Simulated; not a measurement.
Values are calculated unless marked as measured or tabulated.
All-electron atom: La I in [Xe] 5d1 6s2 (the NIST ground configuration).

Level of theory: Dirac Kohn-Sham, PBE, spin-unpolarised, spherical densities, finite nucleus; open shells fill j = l - 1/2 first; Fermi nuclear charge, rms radius 4.855 fm (a radial shooting solver on a logarithmic mesh with Libxc functionals).

Energy parts (hartree):
total: -8497.1360
kinetic: 9092.5692
electron-nucleus: -20672.1707
Hartree: 3286.3447
exchange-correlation: -203.8791

Orbitals (lengths in bohr, moments of r in powers of bohr; r(90%) holds 90 % of the orbital's charge):
| orbital | occ. | eigenvalue (hartree) | <1/r> | r(90%) |
|---|---|---|---|---|
| 1s1/2 | 2 | -1422.766 | 62.01 | 0.0452 |
| 2s1/2 | 2 | -226.4007 | 14.59 | 0.166 |
| 2p1/2 | 2 | -213.5266 | 14.57 | 0.148 |
| 2p3/2 | 4 | -198.3447 | 13.25 | 0.156 |
| 3s1/2 | 2 | -48.42343 | 5.254 | 0.419 |
| 3p1/2 | 2 | -42.99421 | 5.166 | 0.413 |
| 3p3/2 | 4 | -40.03525 | 4.837 | 0.430 |
| 3d3/2 | 4 | -30.52380 | 4.700 | 0.404 |
| 3d5/2 | 6 | -29.89079 | 4.616 | 0.409 |
| 4s1/2 | 2 | -9.77716 | 2.171 | 0.940 |
| 4p1/2 | 2 | -7.77920 | 2.067 | 0.981 |
| 4p3/2 | 4 | -7.14983 | 1.960 | 1.02 |
| 4d3/2 | 4 | -3.87424 | 1.741 | 1.15 |
| 4d5/2 | 6 | -3.76497 | 1.715 | 1.16 |
| 5s1/2 | 2 | -1.42655 | 0.8528 | 2.24 |
| 5p1/2 | 2 | -0.88508 | 0.7522 | 2.55 |
| 5p3/2 | 4 | -0.79301 | 0.7142 | 2.67 |
| 6s1/2 | 2 | -0.13467 | 0.2840 | 6.49 |
| 5d3/2 | 1 | -0.11657 | 0.4459 | 4.74 |
| 5d5/2 | 0 | -0.10970 | 0.4358 | 4.86 |

The highest occupied level is 5d3/2 at -3.172 eV. For comparison, the ionisation energy in NIST's Atomic Spectra Database is 5.577 eV (measured). In exact Kohn-Sham theory the highest level is minus the ionisation energy, but local and semilocal functionals leave it too shallow, through self-interaction and a potential that decays too fast; potentials with the right tail come closer. The electron density at the nucleus is 3.517e+05 e/bohr^3. The density falls to 0.001 e/bohr^3 at r = 5.48 bohr.

Beside tabulated values, note that spin-unpolarised runs miss the spin-polarisation part of the exchange energy of open shells.

The run behind this took 0.12 s (wall time) on one thread (processor not recorded).
